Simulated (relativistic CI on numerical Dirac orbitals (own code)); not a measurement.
Calculated at this level of theory: Dirac-Coulomb-Breit CI, separate exchange-only KLI orbitals for each configuration, model QED, unscaled Slater integrals (own radial code, finite nucleus).

The strongest absorption lines from the ground level of an ion, among the configurations computed and to levels below about 1080 eV (vacuum wavelength in Å, gf): 18.711 (0.00045), 22.818 (0.0014), 29.941 (1.9), 36.275 (0.63).

Task: Which ion is it?
A. At51+
B. Tl49+
C. At55+
D. At53+

Result: D. At53+ has 32 electrons and the ground level 4s2.4p2 3P_0; the strongest line goes to 4s2.4p.4d 3D°_1. The pattern of lines fixes the number of electrons, and along that sequence the line energies rise steadily with the charge (about as its square where n changes within one kind of shell, about linearly where n is kept but much faster in heavy ions where fine structure, which grows about as Z⁴, sets the gap, and irregularly where shells cross), which fixes Z. Configurations outside the model, such as inner-shell arrays, can give stronger lines. At this charge energies of transitions that change n are usually good to better than 1 %, and those within a shell (Δn = 0) to a few per cent.

LS names give the leading component of a level, which can be under half, so a name can repeat, a term be missing and a line seem to break the LS rules.

Cost: the calculation behind this needed 1.4 s of wall time on one thread (processor not recorded).
